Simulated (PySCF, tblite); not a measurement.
Isomers of C6H6N2S. All values are computed: GFN2-xTB (tblite) harmonic vibrations without scaling, gas phase. Against measured fundamentals such values can be off by several per cent, at times by over 20. One conformer each.

Electronic energies: PBE0/pcSseg-1 single points on the GFN2-xTB geometries (PySCF, gas phase).

```
          SMILES  electronic energy, lowest = 0 (kcal/mol)
   C=Cc1nnsc1C=C                                      45.3
    C#CCNc1ccns1                                      55.6
Nc1csc2cc[nH]c12                                       0.0
 C=C/C=C\c1cnsn1                                      28.9
```

Task: How do GFN2-xTB zero-point energies change the relative energies?

Result: 
| SMILES | ZPE (kcal/mol) | of it from modes above 1550 cm⁻¹ | electronic (kcal/mol) | with ZPE, lowest = 0 (kcal/mol) | lowest mode (cm⁻¹) | rings |
| --- | --- | --- | --- | --- | --- | --- |
| Nc1csc2cc[nH]c12 | 69.0 | 30.7 | 0.0 | 0.0 | 186 | 2 |
| C=C/C=C\c1cnsn1 | 67.0 | 31.2 | 28.9 | 26.9 | 48 | 1 |
| C=Cc1nnsc1C=C | 66.4 | 31.4 | 45.3 | 42.7 | 68 | 1 |
| C#CCNc1ccns1 | 66.7 | 32.6 | 55.6 | 53.2 | 35 | 1 |

The zero-point energies span 2.6 kcal/mol, from `C=Cc1nnsc1C=C` to `Nc1csc2cc[nH]c12`. The order is unchanged.

Task: And how do the electronic energies of GFN2-xTB itself compare?

Result: `Nc1csc2cc[nH]c12` 0.0; `C=C/C=C\c1cnsn1` 27.7; `C=Cc1nnsc1C=C` 42.1; `C#CCNc1ccns1` 44.1 kcal/mol, lowest = 0. Against the energies above, taken from the same isomer `Nc1csc2cc[nH]c12`, the largest difference is 11.5 kcal/mol.

Task: What do entropy and thermal enthalpy add at 298.15 K and 1 bar (rigid rotor, harmonic oscillator, one conformer each)?

Result: 
```json
{"SMILES": "C=C/C=C\\c1cnsn1", "point group": "Cs", "symmetry number": "1", "S (cal/(mol K))": "91.8", "H − H(0) (kcal/mol)": "5.85", "ZPE + H − H(0) − TS (kcal/mol)": "45.5"}
{"SMILES": "C=Cc1nnsc1C=C", "point group": "Cs", "symmetry number": "1", "S (cal/(mol K))": "92.8", "H − H(0) (kcal/mol)": "6.10", "ZPE + H − H(0) − TS (kcal/mol)": "44.8"}
{"SMILES": "C#CCNc1ccns1", "point group": "C1", "symmetry number": "1", "S (cal/(mol K))": "94.4", "H − H(0) (kcal/mol)": "6.16", "ZPE + H − H(0) − TS (kcal/mol)": "44.7"}
```

Not tabulated: `Nc1csc2cc[nH]c12` (point group not settled).

Wall-clock times with 15 atoms in the input, where recorded: PBE0/pcSseg-1 NMR shielding in PySCF (4 runs), 26 s to 2 min each. They ran on one thread of various AMD EPYC, Arm Neoverse and Intel Xeon processors (where recorded). The times give a sense of scale. Some hosts were shared, so the times are rough.
